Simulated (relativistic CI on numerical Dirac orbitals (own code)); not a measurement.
**Electric-dipole transitions in Og68+**

Method of calculation: Dirac-Coulomb-Breit CI, orbitals from a KLI potential per configuration, model QED, unscaled Slater integrals (own radial code, finite nucleus).

Configurations in the expansion (outside the closed core [Ar] 3d10): 4s²4p⁶4d¹⁰4f⁴, 4s²4p⁶4d⁹4f⁵, 4s²4p⁶4d¹⁰4f³5s, 4s²4p⁵4d¹⁰4f⁵, 4s²4p⁶4d¹⁰4f²5s², 4s²4p⁶4d¹⁰4f³5p, 4s²4p⁶4d⁹4f⁴5s, 4s²4p⁶4d¹⁰4f²5s5p, 4s4p⁶4d¹⁰4f⁵, 4s²4p⁶4d⁹4f³5s², 4s²4p⁶4d¹⁰4f³5d, 4s²4p⁶4d¹⁰4f²5s5d, 4s²4p⁶4d¹⁰4f²5p², 4s²4p⁶4d¹⁰4f³5f, 4s²4p⁶4d¹⁰4f³5g, 4s²4p⁶4d¹⁰4f²5p5d, 4s²4p⁶4d¹⁰4f³6s, 4s²4p⁵4d¹⁰4f³5s², 4p⁶4d¹⁰4f⁶, 4s²4p⁶4d¹⁰4f³6d. Levels of other configurations are missing.

| λ vac (nm) | Lower | Upper | A (s⁻¹) | E lower (Ry) | E upper (Ry) |
| --- | --- | --- | --- | --- | --- |
| 2.1531 | 4s²4p⁶4d¹⁰4f⁴ ³F2 [2] | 4s²4p⁶4d⁹4f⁵ ³D°1 [340] | 1.75e+12 | 0.6120 | 42.9347 |
| 2.2149 | 4s²4p⁶4d¹⁰4f⁴ ³F2 [2] | 4s²4p⁶4d⁹4f⁵ ³G°3 [257] | 1.58e+12 | 0.6120 | 41.7541 |
| 2.2164 | 4s²4p⁶4d¹⁰4f⁴ ³F2 [2] | 4s²4p⁶4d⁹4f⁵ ³G°3 [250] | 2.00e+12 | 0.6120 | 41.7258 |
| 2.2218 | 4s²4p⁶4d¹⁰4f⁴ ³F2 [2] | 4s²4p⁶4d⁹4f⁵ ³G°3 [241] | 2.69e+12 | 0.6120 | 41.6267 |
| 2.2267 | 4s²4p⁶4d¹⁰4f⁴ ³P0 [3] | 4s²4p⁶4d⁹4f⁵ ³D°1 [340] | 4.15e+12 | 2.0103 | 42.9347 |
| 2.2306 | 4s²4p⁶4d¹⁰4f⁴ ³H4 [1] | 4s²4p⁶4d⁹4f⁵ ³H°5 [194] | 5.07e+11 | 0.0000 | 40.8528 |
| 2.2339 | 4s²4p⁶4d¹⁰4f⁴ ³H4 [1] | 4s²4p⁶4d⁹4f⁵ ³H°4 [192] | 3.27e+12 | 0.0000 | 40.7924 |
| 2.2358 | 4s²4p⁶4d¹⁰4f⁴ ³H4 [1] | 4s²4p⁶4d⁹4f⁵ ³I°5 [190] | 6.42e+12 | 0.0000 | 40.7571 |
| 2.2368 | 4s²4p⁶4d¹⁰4f⁴ ³H4 [1] | 4s²4p⁶4d⁹4f⁵ ³G°4 [189] | 1.74e+12 | 0.0000 | 40.7405 |
| 2.2416 | 4s²4p⁶4d¹⁰4f⁴ ³H4 [1] | 4s²4p⁶4d⁹4f⁵ ³G°5 [186] | 2.78e+11 | 0.0000 | 40.6524 |
| 2.2428 | 4s²4p⁶4d¹⁰4f⁴ ³H4 [1] | 4s²4p⁶4d⁹4f⁵ ³F°4 [183] | 9.98e+11 | 0.0000 | 40.6310 |
| 2.2637 | 4s²4p⁶4d¹⁰4f⁴ ³F2 [2] | 4s²4p⁶4d⁹4f⁵ ³D°1 [195] | 3.58e+12 | 0.6120 | 40.8679 |
| 2.2765 | 4s²4p⁶4d¹⁰4f⁴ ³F2 [2] | 4s²4p⁶4d⁹4f⁵ ³F°2 [185] | 3.66e+12 | 0.6120 | 40.6413 |
| 2.2946 | 4s²4p⁶4d¹⁰4f⁴ ³H4 [1] | 4s²4p⁶4d⁹4f⁵ ³G°3 [178] | 2.83e+12 | 0.0000 | 39.7132 |
| 2.2959 | 4s²4p⁶4d¹⁰4f⁴ ⁵I5 [4] | 4s²4p⁶4d⁹4f⁵ ³H°5 [379] | 5.95e+11 | 3.8667 | 43.5577 |
| 2.2979 | 4s²4p⁶4d¹⁰4f⁴ ⁵I4 [5] | 4s²4p⁶4d⁹4f⁵ ³G°3 [393] | 5.88e+11 | 4.1926 | 43.8489 |
| 2.2984 | 4s²4p⁶4d¹⁰4f⁴ ⁵I5 [4] | 4s²4p⁶4d⁹4f⁵ ³H°6 [374] | 2.85e+11 | 3.8667 | 43.5140 |
| 2.3014 | 4s²4p⁶4d¹⁰4f⁴ ⁵I5 [4] | 4s²4p⁶4d⁹4f⁵ ³H°5 [370] | 2.73e+11 | 3.8667 | 43.4622 |
| 2.3096 | 4s²4p⁶4d¹⁰4f⁴ ⁵I5 [4] | 4s²4p⁶4d⁹4f⁵ ³I°6 [362] | 1.30e+12 | 3.8667 | 43.3219 |
| 2.3143 | 4s²4p⁶4d¹⁰4f⁴ ³L7 [8] | 4s²4p⁶4d⁹4f⁵ ³K°8 [392] | 4.66e+11 | 4.4692 | 43.8439 |
| 2.3149 | 4s²4p⁶4d¹⁰4f⁴ ⁵I4 [5] | 4s²4p⁶4d⁹4f⁵ ³H°5 [379] | 3.67e+11 | 4.1926 | 43.5577 |
| 2.3163 | 4s²4p⁶4d¹⁰4f⁴ ⁵I5 [4] | 4s²4p⁶4d⁹4f⁵ ³H°4 [354] | 4.93e+11 | 3.8667 | 43.2073 |
| 2.3181 | 4s²4p⁶4d¹⁰4f⁴ ⁵I5 [4] | 4s²4p⁶4d⁹4f⁵ ³H°6 [350] | 3.32e+11 | 3.8667 | 43.1769 |
| 2.3205 | 4s²4p⁶4d¹⁰4f⁴ ⁵I4 [5] | 4s²4p⁶4d⁹4f⁵ ³H°5 [370] | 3.32e+11 | 4.1926 | 43.4622 |
| 2.3229 | 4s²4p⁶4d¹⁰4f⁴ ⁵I4 [5] | 4s²4p⁶4d⁹4f⁵ ³G°3 [366] | 4.75e+11 | 4.1926 | 43.4216 |
| 2.3231 | 4s²4p⁶4d¹⁰4f⁴ ³K6 [7] | 4s²4p⁶4d⁹4f⁵ ³I°7 [384] | 2.50e+11 | 4.4257 | 43.6515 |
| 2.3278 | 4s²4p⁶4d¹⁰4f⁴ ³K6 [7] | 4s²4p⁶4d⁹4f⁵ ³I°7 [380] | 7.20e+11 | 4.4257 | 43.5736 |
| 2.3339 | 4s²4p⁶4d¹⁰4f⁴ ³M8 [9] | 4s²4p⁶4d⁹4f⁵ ³L°9 [377] | 6.44e+11 | 4.4991 | 43.5445 |
| 2.3342 | 4s²4p⁶4d¹⁰4f⁴ ³K6 [7] | 4s²4p⁶4d⁹4f⁵ ³I°7 [371] | 2.92e+11 | 4.4257 | 43.4655 |
| 2.3367 | 4s²4p⁶4d¹⁰4f⁴ ³L7 [8] | 4s²4p⁶4d⁹4f⁵ ³K°8 [372] | 4.15e+11 | 4.4692 | 43.4680 |

Terms are leading LS components. Brackets give the number of a level in order of energy, since labels repeat. The list gives strong lines, with weight on those to low levels, without lines whose two gauges differ by over a factor of 2.5, among the lowest 400 of 9864 levels, so that lines to higher ones, which can be the strongest, are missing. Levels whose partners in the same complex of configurations lie outside the list can be far off, and so can their lines. Rates are taken at the computed energies, electric ones in the length gauge.

At this charge energies of transitions that change n are usually good to better than 1 %, and those within a shell (Δn = 0) to a few per cent.

LS names give the leading component of a level, which can be under half, so a name can repeat, a term be missing and a line seem to break the LS rules.

Time and hardware: the run behind this took 11 s (wall time) on one thread (processor not recorded).
